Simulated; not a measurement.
Neutral astatine, 85 electrons, occupied as [Hg] 6p5. Calculated with a radial shooting solver on a logarithmic mesh with Libxc functionals: Dirac Kohn-Sham, PW91, spin-unpolarised, spherical densities, point nucleus; open shells fill j = l - 1/2 first.

Normalised radial functions P(r) = r R(r) (large component), r in bohr:

```
   r/bohr * 6s1/2 (the largest magnitude, 0.842, reaches the edge; | marks zero)
 0.001485                             | *
 0.002013                             | *
  0.00275                             | *
 0.003727                             |  *
 0.005051                             |  *
   0.0069                             |  *
 0.009352                             |  *
  0.01267                             | *
  0.01718                             *
  0.02347                           * |
   0.0318                         *   |
   0.0431                        *    |
  0.05888                          *  |
   0.0798                             | *
   0.1082                             |     *
   0.1478                             |    *
   0.2002                          *  |
   0.2714                    *        |
   0.3708                         *   |
   0.5025                             |        *
    0.681                             |             *
   0.9303                             *
    1.261          *                  |
    1.709  *                          |
    2.334        *                    |
    3.164                  *          |
    4.288                          *  |
    5.858                            *|
    7.939                             *
```

6s1/2: eigenvalue -19.130 eV, 5 radial nodes at r = 0.0176, 0.0715, 0.184, 0.411, 0.931 bohr, <r> = 1.96 bohr, 90 % of the charge inside 2.84 bohr.

Run time: the calculation behind this needed 0.27 s of wall time on one thread (processor not recorded).
